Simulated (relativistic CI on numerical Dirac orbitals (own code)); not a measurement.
## Energy levels of Ra5+

Calculated at this level of theory: Dirac-Coulomb-Breit CI, orbitals from a KLI potential per configuration, QED by a radiative potential, valence Slater integrals scaled by 0.85, P86 correlation energy added to each configuration (own radial code, finite nucleus).

Configurations in the expansion (outside the closed core [Xe] 4f14 5d10): 6s2 6p3, 6s 6p4, 6s2 6p2 6d, 6p5, 6s2 6p2 5f, 6s2 6p2 6f, 6s 6p3 6d, 6s2 6p2 7s, 6s2 6p2 6g, 6s2 6p2 7p, 6s2 6p 5f 6d, 6s 6p3 6f, 6s2 6p 5f2, 6s2 5f2 6d, 6s2 5f3, 6s2 5f2 6f, 6s 6p 5f2 6d, 6s2 5f2 7s. Double excitations out of closed p, d and f shells are left out; levels of such configurations are missing from the list, as are those of other unlisted configurations, and high levels can miss mixing partners.

The lowest level is 6s2 6p3 2P°_3/2, with 40 % of that term; Hund's rules for 6s2 6p3 give 4S° with J = 3/2, of which the calculation keeps J, while another term leads.

| No. | Configuration | Term | J | E (cm⁻¹) | % | Next component (%) | Landé g | jj configuration (%) |
| --- | --- | --- | --- | --- | --- | --- | --- | --- |
| 1 | 6s2 6p3 | 2P° | 3/2 | 0.0 | 40 | 35 4S° | 1.442 | 6p3/2 (97) |
| 2 | 6s2 6p3 | 4S° | 3/2 | 47165.1 | 49 | 47 2D° | 1.410 | 6p1/2 6p3/2^2 (96) |
| 3 | 6s2 6p3 | 2D° | 5/2 | 55009.4 | 97 | 1 6s2 6p2 5f 2D° | 1.200 | 6p1/2 6p3/2^2 (97) |
| 4 | 6s2 6p3 | 2P° | 1/2 | 67329.2 | 98 | 1 6s 6p3 6d 2P° | 0.665 | 6p1/2 6p3/2^2 (98) |
| 5 | 6s2 6p3 | 2P° | 3/2 | 115567.9 | 56 | 27 2D° | 1.283 | 6p3/2^3 (96) |
| 6 | 6s2 6p2 5f | 4G° | 5/2 | 156084.5 | 40 | 31 2F° | 0.828 | 6p1/2^2 5f5/2 (96) |
| 7 | 6s2 6p2 5f | 2F° | 7/2 | 161426.3 | 25 | 21 4D° | 1.151 | 6p1/2^2 5f7/2 (95) |
| 8 | 6s2 6p2 6d | 4F | 3/2 | 164538.8 | 36 | 30 2D | 0.821 | 6p1/2^2 6d3/2 (91) |
| 9 | 6s 6p4 | 4P | 5/2 | 167039.4 | 50 | 15 6s2 6p2 6d 4P | 1.451 | 6s 6p3/2^2 (59) |
| 10 | 6s2 6p2 6d | 4F | 5/2 | 185032.6 | 23 | 23 6s 6p4 4P | 1.248 | 6p1/2^2 6d5/2 (59) |
| 11 | 6s 6p4 | 4P | 1/2 | 192553.5 | 40 | 34 2S | 2.279 | 6s 6p3/2^2 (67) |
| 12 | 6s 6p4 | 4P | 3/2 | 195305.3 | 32 | 21 2D | 1.194 | 6s 6p3/2^2 (53) |
| 13 | 6s2 6p2 5f | 2G° | 7/2 | 200990.4 | 48 | 48 4G° | 0.950 | 6p1/2 6p3/2 5f5/2 (93) |
| 14 | 6s2 6p2 5f | 4G° | 5/2 | 202119.6 | 42 | 38 2D° | 0.932 | 6p1/2 6p3/2 5f5/2 (95) |
| 15 | 6s2 6p2 5f | 4G° | 9/2 | 205255.8 | 68 | 24 4F° | 1.195 | 6p1/2 6p3/2 5f7/2 (86) |
| 16 | 6s2 6p2 7s | 4P | 1/2 | 205677.4 | 46 | 21 2S | 2.052 | 6p1/2^2 7s (87) |
| 17 | 6s2 6p2 5f | 4D° | 7/2 | 206055.8 | 51 | 31 2G° | 1.189 | 6p1/2 6p3/2 5f7/2 (77) |
| 18 | 6s2 6p2 5f | 4F° | 3/2 | 206152.2 | 69 | 16 2D° | 0.584 | 6p1/2 6p3/2 5f5/2 (99) |
| 19 | 6s2 6p2 5f | 2G° | 9/2 | 208234.2 | 52 | 28 4F° | 1.151 | 6p1/2 6p3/2 5f7/2 (50) |
| 20 | 6s2 6p2 5f | 2D° | 5/2 | 208824.8 | 35 | 34 4D° | 1.188 | 6p1/2 6p3/2 5f7/2 (93) |
| 21 | 6s2 6p2 5f | 4G° | 11/2 | 213438.9 | 51 | 48 2H° | 1.184 | 6p1/2 6p3/2 5f7/2 (96) |
| 22 | 6s2 6p2 5f | 2F° | 7/2 | 213776.0 | 56 | 33 4F° | 1.153 | 6p1/2 6p3/2 5f7/2 (83) |
| 23 | 6s2 6p2 5f | 2F° | 5/2 | 213922.0 | 45 | 22 4D° | 1.051 | 6p1/2 6p3/2 5f5/2 (93) |
| 24 | 6s2 6p2 6d | 2F | 5/2 | 215144.1 | 47 | 44 4F | 0.971 | 6p1/2 6p3/2 6d3/2 (95) |
| 25 | 6s2 6p2 6d | 4D | 3/2 | 215324.4 | 32 | 24 4F | 0.944 | 6p1/2 6p3/2 6d3/2 (84) |
| 26 | 6s2 6p2 6d | 4D | 1/2 | 215734.3 | 73 | 18 2P | 0.289 | 6p1/2 6p3/2 6d3/2 (94) |
| 27 | 6s2 6p2 6d | 2P | 3/2 | 216400.1 | 34 | 30 6s 6p4 4P | 1.419 | 6p1/2 6p3/2 6d5/2 (56) |
| 28 | 6s2 6p2 5f | 4D° | 3/2 | 217019.3 | 48 | 28 2D° | 1.074 | 6p1/2 6p3/2 5f5/2 (80) |
| 29 | 6s2 6p2 5f | 4D° | 1/2 | 219079.4 | 58 | 41 2P° | 0.278 | 6p1/2 6p3/2 5f5/2 (92) |
| 30 | 6s2 6p2 6d | 4F | 7/2 | 220140.5 | 70 | 15 2G | 1.208 | 6p1/2 6p3/2 6d5/2 (65) |
| 31 | 6s2 6p2 5f | 2G° | 9/2 | 221385.7 | 51 | 43 2H° | 1.029 | 6p1/2 6p3/2 5f7/2 (60) |
| 32 | 6s2 6p2 6d | 2F | 7/2 | 221984.5 | 46 | 38 4D | 1.212 | 6p1/2 6p3/2 6d3/2 (51) |
| 33 | 6s2 6p2 5f | 2F° | 7/2 | 222129.6 | 46 | 43 2G° | 1.039 | 6p1/2 6p3/2 5f5/2 (66) |
| 34 | 6s2 6p2 6d | 2D | 5/2 | 223629.0 | 30 | 25 2F | 1.176 | 6p1/2 6p3/2 6d5/2 (73) |
| 35 | 6s2 6p2 5f | 2D° | 3/2 | 224037.3 | 67 | 24 2P° | 0.911 | 6p1/2 6p3/2 5f7/2 (80) |
| 36 | 6s2 6p2 5f | 2F° | 5/2 | 224669.6 | 61 | 25 2D° | 0.957 | 6p1/2 6p3/2 5f7/2 (95) |
| 37 | 6s2 6p2 6d | 2G | 9/2 | 227903.7 | 52 | 47 4F | 1.216 | 6p1/2 6p3/2 6d5/2 (97) |
| 38 | 6s2 6p2 6d | 4P | 5/2 | 235912.1 | 33 | 26 2D | 1.332 | 6p1/2 6p3/2 6d3/2 (48) |
| 39 | 6s2 6p2 6d | 2P | 1/2 | 236402.1 | 51 | 12 4D | 1.008 | 6p1/2 6p3/2 6d5/2 (35) |
| 40 | 6s2 6p2 6d | 4D | 3/2 | 238831.6 | 34 | 25 2D | 1.066 | 6p1/2 6p3/2 6d5/2 (61) |
| 41 | 6s2 6p2 6d | 4P | 3/2 | 242665.3 | 30 | 24 2P | 1.395 | 6p1/2 6p3/2 6d3/2 (60) |
| 42 | 6s2 6p2 6d | 2G | 7/2 | 244681.6 | 43 | 37 2F | 1.064 | 6p1/2 6p3/2 6d5/2 (76) |
| 43 | 6s2 6p2 6d | 2S | 1/2 | 247015.2 | 33 | 29 4P | 2.036 | 6p1/2 6p3/2 6d3/2 (52) |
| 44 | 6s2 6p2 6d | 2F | 5/2 | 247181.8 | 36 | 26 2D | 1.132 | 6p1/2 6p3/2 6d3/2 (39) |
| 45 | 6s2 6p2 7p | 4D° | 1/2 | 247513.0 | 43 | 39 2P° | 0.666 | 6p1/2^2 7p1/2 (98) |

Energies count from the lowest computed level; ° marks odd parity. Filled j subshells are mostly left out of the jj labels.

The mean weight of the leading LS term, summed over parents, in these 45 levels is 48 %, and that of the leading jj configuration (from the same eigenvectors) 78 %, so jj coupling describes them better and the LS labels are nominal.

At this charge configurations can still be misplaced by up to about 7 % of their energy. Levels and lines within the n = 5 or 6 shells can be off by up to 10 % or somewhat more, and those that change n by about 2 %, since core polarisation is missing. Levels that differ in their count of f electrons can be misplaced by several ten thousand cm⁻¹, since the correlation energy of f electrons is missing or only estimated; rates across such gaps can be off by orders of magnitude.

LS names give the leading component of a level, which can be under half, so a name can repeat, a term be missing and a line seem to break the LS rules.

Run time: the calculation behind this took 2.7 s of wall time on one thread of Arm Neoverse V2. The host was shared with other jobs, which can slow a run.
